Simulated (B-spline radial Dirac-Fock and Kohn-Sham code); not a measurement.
Photoabsorption cross section of Bh⁺ by shell

System: bohrium as Bh⁺, configuration [Rn] 5f14 6d4 7s2 (predicted ground configuration).

The computed values come from an atomic code on a B-spline grid: a relativistic central-field model (Hartree-Slater potential of the initial state, Latter tail, multipole expansion of the photon field, Dirac-Fock thresholds).

Computed thresholds (eV): K 168852.7, L1 33794.7, L2 32749.4, L3 24466.8, M1 9024.7, M2 8540.7, M3 6545.2, M4 5810.1, M5 5453.3, N1 2554.3, N2 2324.2, N3 1762.2, N4 1406.5, N5 1311.3, N6 842.3, N7 815.6, O1 648.5, O2 548.0, O3 396.2, O4 248.6, O5 226.2, O6 54.37, O7 50.38, P1 118.8, P2 83.26, P3 54.39, P4 17.51, P5 15.98, Q1 16.69.

```
photon energy (eV)  total (b)  K (%)  L (%)  M (%)  N (%)  O (%)  P (%)  Q (%)
              29.3  1.831e+07      –      –      –      –      –   97.1    2.9
              36.5  1.033e+07      –      –      –      –      –   97.2    2.8
              38.9  8.523e+06      –      –      –      –      –   97.2    2.8
               108  2.325e+07      –      –      –      –   91.5    8.4    0.1
               116  2.614e+07      –      –      –      –   93.9    6.0    0.1
               213  2.941e+06      –      –      –      –   87.5   12.2    0.3
               433  1.047e+06      –      –      –      –   90.4    9.4    0.2
               625  1.087e+06      –      –      –      –   94.4    5.5    0.1
               875  1.421e+06      –      –      –   41.2   56.0    2.7    0.1
              1050  3.778e+06      –      –      –   82.4   16.8    0.8    0.0
              1380  2.471e+06      –      –      –   82.1   17.0    0.8    0.0
              2090  1.235e+06      –      –      –   82.9   16.2    0.9    0.0
              2350     967100      –      –      –   82.6   16.4    1.0    0.0
              2720     713300      –      –      –   82.4   16.5    1.0    0.0
              4080     282700      –      –      –   81.1   17.5    1.3    0.0
              5880     358300      –      –   66.8   26.6    6.1    0.5    0.0
             33400      17860      –   68.4   23.0    6.6    1.8    0.3    0.0
             42100      11570      –   73.2   19.5    5.6    1.5    0.3    0.0
             55900       5656      –   73.7   19.1    5.4    1.5    0.3    0.0
             60900       4545      –   73.9   19.0    5.4    1.5    0.3    0.0
             95900       1405      –   74.2   18.7    5.3    1.5    0.3    0.0
            146000      470.1      –   74.3   18.6    5.3    1.5    0.3    0.0
            147000      461.8      –   74.3   18.6    5.3    1.5    0.3    0.0
```

Run: 9.0 s of CPU time on 1 thread of Intel(R) Xeon(R) 6975P-C (shared host), peak memory 0.55 GiB.
